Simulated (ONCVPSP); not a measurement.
# Scattering properties, ONCV potential for Pa (Z = 91)

ONCVPSP 4.0.1 input, shortened (lines: element, Z, core and valence counts, functional; n l f; lmax; l rc ep ncon nbas qcut; lloc lpopt rc5 dvloc0; l nproj debl; icmod fcfact rcfact), PBEsol, scalar-relativistic:

```
  Pa 91.00   12    6  -116133      upf
    1    0    2.00
    2    0    2.00
    2    1    6.00
    3    0    2.00
    3    1    6.00
    3    2   10.00
    4    0    2.00
    4    1    6.00
    4    2   10.00
    4    3   14.00
    5    0    2.00
    5    1    6.00
    5    2   10.00
    5    3    2.00
    6    0    2.00
    6    1    6.00
    6    2    1.00
    7    0    1.00
    3
    0    2.70    0.00    3    7    3.90
    1    2.60    0.00    4    8    5.80
    2    1.45    0.00    4    9   10.40
    3    1.75    0.00    4    9   11.50
    4    5    0.95    0.00
    0    2    3.70
    1    2    0.40
    2    2    2.50
    3    2    4.00
    2    0.65    0.90
```

In the p channel the program set the typed energies aside and used -1.043, 0.250 Ha.

The phase is arctan(r·R′/R) of the radial function R(r), unwrapped; energies in Ha, scanned from -5 to 5 Ha. A pole is an energy at which the radial function vanishes at the test radius. The pseudo phase is shifted by a multiple of π to meet the all-electron one at the reference energy, and phase errors are pseudo minus all-electron; the curves can meet again beyond the range given. Levels narrower than the energy grid can be missing from the lists of poles.

Question: For each channel, where are the poles, and over which energies does the pseudopotential scatter like the atom?

Answer:

| channel | radius (bohr) | reference energy (Ha) | poles, all-electron | poles, pseudo | unbroken range about the reference energy with phases within 0.05 rad | phase error 1 Ha above the reference energy (rad) |
| --- | --- | --- | --- | --- | --- | --- |
| s | 2.74 | -0.34 | -1.81, 1.79 | -1.81, 1.12, 2.26 | below 1.0 | -0.020 |
| p | 2.64 | -1.04 | -0.72, 3.29 | -0.72, 3.19 | below 4.2 | -0.000 |
| d | 1.47 | -0.29 | -3.04 | -3.04 | the whole range | +0.000 |
| f | 1.78 | -0.31 | 0.51 | 0.52 | the whole range | +0.000 |

Note: ghosts flagged at negative energy: s at -360.2 eV, p at -219.1 eV; GHOST(+) flagged for s at 31.5 eV. A true bound ghost makes a file unfit for plane-wave use.

Phases in the f channel:

```tsv
E (Ha)	all-electron	pseudo
-4.96	1.345	1.345
-4.48	1.329	1.329
-4.00	1.308	1.309
-3.52	1.283	1.283
-3.04	1.248	1.248
-2.56	1.198	1.198
-2.08	1.117	1.118
-1.60	0.964	0.964
-1.12	0.564	0.565
-0.64	-0.537	-0.537
-0.16	-1.259	-1.259
0.32	-1.509	-1.509
0.80	-1.645	-1.645
1.28	-1.757	-1.757
1.76	-1.887	-1.887
2.24	-2.097	-2.096
2.72	-2.565	-2.564
3.20	-3.484	-3.484
3.68	-4.094	-4.094
4.16	-4.343	-4.343
4.64	-4.467	-4.466
```

The ONCVPSP run behind this took 6.7 s (wall time) on one thread (processor not recorded).
